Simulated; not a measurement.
A set of 12 reactions (ligand exchange), with CCSD(T)/CBS values in kJ/mol:

| reaction | ΔE |
| --- | --- |
| `CO[SiH2]F` + `BC(=C)O` → `BC(=C)O[SiH2]F` + CH₃OH | 15.2 |
| `O[SiH](O)N[SiH](F)F` + `N[SiH2]F` → `F[SiH2]N[SiH](F)F` + `N[SiH](O)O` | 5.0 |
| `[F][GeH2][SiH2]Cl` + `O[SiH2]S` → `O[SiH2]S[SiH2]Cl` + `[F][GeH3]` | -63.2 |
| `BCBr` + `[SH][GaH][Cl]` → `B[S][GaH][Cl]` + `CBr` | -66.1 |
| `O[SiH2]S[SiH](Cl)Cl` + `CN[SiH2]F` → `CN([SiH2]O)[SiH2]F` + `S[SiH](Cl)Cl` | 7.4 |
| `B/C=C/[SiH3]` + `[NH2][GeH2][OH]` → `[OH][GeH2][NH][SiH3]` + `BC=C` | -67.8 |
| `[F][SnH]([F])[SiH3]` + `O=C(O)[SeH]` → `O=C([SeH])O[SiH3]` + `[F][SnH2][F]` | -44.9 |
| `O[SiH2]C#C[SiH2]O` + `[OH][GeH3]` → `O[SiH2][O][GeH3]` + `C#C[SiH2]O` | -88.0 |
| `C[CH2][SnH3]` + CH₃SH → `C[S][SnH3]` + `CC` | -81.4 |
| `O[SiH]([SiH3])[AlH][Cl]` + `[BH2][AlH][OH]` → `[BH2][AlH][O][SiH3]` + `O[SiH2][AlH][Cl]` | -103.6 |
| `B/C=C/B` + `NC(=O)S` → `BNC(=O)S` + `BC=C` | -116.0 |
| `C[SiH2][SnH2][F]` + `N[SiH2]F` → `C[SiH2]N[SiH2]F` + `[F][SnH3]` | -26.5 |

Program: an electronic-structure code. Geometries: PBE0-D4/def2-TZVP. ΔE: electronic, gas phase. CCSD(T)/CBS is the MP2 limit (def2-TZVPP, def2-QZVPP) plus CCSD(T) − MP2 in def2-TZVPP, frozen cores. This one scheme is used for every species. Double bonds are as drawn, so ΔE can hold a change between cis and trans. Functionals use def2-TZVPP. B3LYP here is the variant with VWN-RPA as its local correlation; programs differ in this. def2 core potentials past Kr. For Br, Ga, Ge, Se, Sn outer-core shells are correlated without core-valence functions, which leaves a few kJ/mol of doubt a bond. Scalar relativity is left out up to krypton. Each species was taken in one conformer, which may not be the lowest. Close contacts that the SMILES don't draw, and that count in the energies: Br···B 2.32 Å in `BCBr`.

Q: Give the mean, mean absolute and largest difference (level minus CCSD(T)/CBS, kJ/mol) for: r2SCAN-D4, PBE0-D4, B3LYP-D4, ωB97X-V, ωB97M-V, B2PLYP, r2SCAN, PBE0, B3LYP, HF/def2-TZVPP, CCSD/def2-TZVPP, CCSD(T)/def2-TZVPP, MP2/def2-QZVPP, MP2/CBS(def2). (Best estimate.)

A: Computed: 
```tsv
level	mean	mean absolute	largest
r2SCAN-D4	2.7	3.5	6.7
PBE0-D4	5.8	6.4	17.6
B3LYP-D4	0.5	1.9	-4.1
ωB97X-V	0.2	1.3	-3.4
ωB97M-V	-0.5	1.5	-5.1
B2PLYP	-0.8	2.4	-6.5
r2SCAN	2.9	3.8	6.6
PBE0	6.5	7.1	15.9
B3LYP	1.9	3.8	12.8
HF/def2-TZVPP	-9.1	10.5	-34.5
CCSD/def2-TZVPP	-2.2	3.7	-7.6
CCSD(T)/def2-TZVPP	-1.3	2.5	-6.6
MP2/def2-QZVPP	-2.4	2.8	-9.7
MP2/CBS(def2)	-1.6	2.5	-10.3
```

The largest T1 diagnostic in the set is 0.016, for `BNC(=O)S` (customary mark 0.02).

CCSD(T)/CBS is a level of theory with its own doubt, and the functionals carry their triple-zeta basis error, so these figures describe this set and don't rank the functionals.

Wall times of runs on species here (5 to 14 atoms): PBE0-D4/def2-TZVPP single point (46 runs), 0.35 to 15 s each on 2 to 4 threads, plus one NVIDIA H100 GPU for 3 of the runs; B97M-V/def2-TZVPP single point (38 runs), 0.9 to 30 s each on 2 to 4 threads, plus one NVIDIA H100 GPU for one of the runs; CCSD(T)/def2-QZVPP single point (6 runs), 6.5 s to 4.8 min each on 2 to 4 threads, plus one NVIDIA H100 GPU for 2 of the runs; PBE0-D4/def2-TZVP vibrational analysis (38 runs), 7.5 s to 6.5 min each on 2 to 4 threads, plus one NVIDIA H100 GPU for one of the runs. They ran on various AMD EPYC, Arm Neoverse and Intel Xeon processors (where recorded). Some hosts and some GPUs were shared with other jobs. The program was a development build.
